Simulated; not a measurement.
The same path of Cl3H4N2Ta + H2 (12 atoms, charge 0, multiplicity 1) was run twice with different band settings. Lost on the way: H11–H12. Made: Ta1–H11, N2–H12.

Theory: RKS revPBE-D4/def2-SVP.

Relaxed end points:

```xyz
12
Properties=species:S:1:pos:R:3
Ta 0.014 0.472 0.054
N 1.924 0.235 -0.232
H 2.622 -0.026 0.471
H 2.354 0.334 -1.160
N -0.263 0.147 2.000
H -0.602 -0.741 2.385
H -0.351 0.899 2.693
Cl -0.998 0.997 -2.014
Cl -0.072 2.757 0.680
Cl -0.749 -1.769 -0.155
H 1.938 -3.081 -0.646
H 2.671 -3.289 -0.740
```

```xyz
12
Properties=species:S:1:pos:R:3
Ta -0.131 -0.173 -0.037
N 2.226 -0.157 -0.339
H 2.698 -0.233 0.572
H 2.570 0.706 -0.784
N 0.063 -0.462 1.919
H 0.281 -1.316 2.439
H -0.236 0.279 2.570
Cl 0.004 -0.910 -2.297
Cl 0.421 2.142 0.099
Cl -2.467 -0.185 -0.072
H 0.531 -1.803 0.179
H 2.530 -0.954 -0.913
```

Common settings: climbing image yes; spring 5.0 eV/Å²; optimiser quadratic models (default); start path through a guess of the saddle point; force threshold 0.05 eV/Å; iteration limit 60; end points relaxed.

| run | movable images |
| --- | --- |
| 1 | 7 |
| 2 | 2 |

Problem. What does each run give, and how far can it be trusted?

Solution. Run 1: converged after 22 iterations, highest image 0.995 eV above the first end. A vibrational analysis at the climbing image gives one clearly imaginary mode, 1128i cm⁻¹: a first-order saddle point.
Run 2: converged after 30 iterations, highest image 0.996 eV above the first end. Another band between the same ends (7 images) ends at a top of the same energy, where a vibrational analysis finds 1 clearly imaginary mode. So few images can step over the top or miss a turn of the path.
The orbitals stay closed-shell, which can raise the energy where a bond breaks towards radicals; this wasn't checked here.

Wall time of the runs: revPBE-D4/def2-SVP relaxation (2 runs, 12 atoms), 74 s to 1.8 min each; revPBE-D4/def2-SVP vibrational analysis, 2.2 min; revPBE-D4/def2-SVP path search (2 runs, 12 atoms), 3.1 to 7.9 min each. They ran on 4 threads of Arm Neoverse V1. Launch command: `dft run input.yaml --threads 4 --pin off --max-ram 5120MiB --backend cpu --events-out ev --progress --plain --runs-dir out`. The times give a sense of scale, and aren't a controlled comparison. The hosts were shared, and the program was a development build.
